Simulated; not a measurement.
Total energies of AlH2(CF3) (CH₂AlF₃) from the program at PBE0-D4/def2-TZVP, gas phase (1 Eh = 27.2114 eV = 2625.5 kJ/mol). The reference geometry is relaxed at PBE-D4/def2-SVP.

| state | geometry | energy (Eh) |
| --- | --- | --- |
| charge 0 singlet | reference | -580.95951 |
| charge 1 doublet | reference | -580.54984 |
| charge 1 doublet | relaxed at PBE-D4/def2-SVP | -580.59727 |
| free Al atom (doublet) | – | -242.24894 |
| free H atom (doublet) | – | -0.50104 |
| free C atom (triplet) | – | -37.80537 |
| free F atom (doublet) | – | -99.67617 |

Q: Work out the vertical ionisation energy to the doublet.

A: E(charge 1 doublet) − E(charge 0 singlet) = -580.54984 − (-580.95951) = 0.40967 Eh = 11.15 eV. For comparison, −ε of the highest occupied level is 8.81 eV at this level, 2.34 eV less.

Q: How much does the charge 1 doublet relax, and what is the adiabatic ionisation energy?

A: Relaxation: -580.54984 − (-580.59727) = 0.04743 Eh = 1.29 eV. Adiabatic ionisation energy: 0.36224 Eh = 9.86 eV, without zero-point energy. 

Q: What is the binding energy per atom against free atoms?

A: Atoms: 1 × (-242.24894) + 2 × (-0.50104) + 1 × (-37.80537) + 3 × (-99.67617) = -580.08490 Eh. Binding: -580.08490 − (-580.95951) = 0.87461 Eh = 23.80 eV, or 3.40 eV for each of 7 atoms (no zero-point energy, no counterpoise term).

Run times: 3 timed runs behind this (PBE0-D4/def2-TZVP single point; inputs of 7 atoms) needed 2.4 to 6 s of wall time each, on 4 threads of Intel Xeon Platinum 8259CL. Launch command: `dft run in.yaml --threads 4 --pin off --events-out ev --progress --plain --max-ram 3916MiB`. The hosts were shared, and the program was a development build.
